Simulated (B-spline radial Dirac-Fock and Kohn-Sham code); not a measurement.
K-line shifts caused by a second vacancy in Pa⁵⁶⁺

System: the Pa⁵⁶⁺ ion, [Ar] 3d10 4s2 4p5.

Calculated with a radial atomic solver, using ΔSCF Dirac-Fock with Breit, self-energy and vacuum polarisation, finite nucleus, configuration average. Each two-hole energy is an average over J within one jj subconfiguration, not an observable level; in light atoms, where LS coupling holds, the j-resolved values are not observed lines, and for a K spectator the Kα1 hypersatellite is nearly forbidden. Correlation and solid-state effects are left out.

Lines without a spectator: Kα2 (K-L2) 92298.9 eV, Kβ3 (K-M2) 107744.9 eV. Shifts in eV with one spectator hole (a dash: not computed, or left out as unreliable):

| spectator hole | Kα2 | Kβ3 |
| --- | --- | --- |
| K (1s) | +1375.4 | +1804.9 |
| L2 (2p1/2) | +194.5 | – |
| M2 (3p1/2) | – | +91.5 |
| M4 (3d3/2) | +7.01 | – |
| M5 (3d5/2) | +0.30 | – |
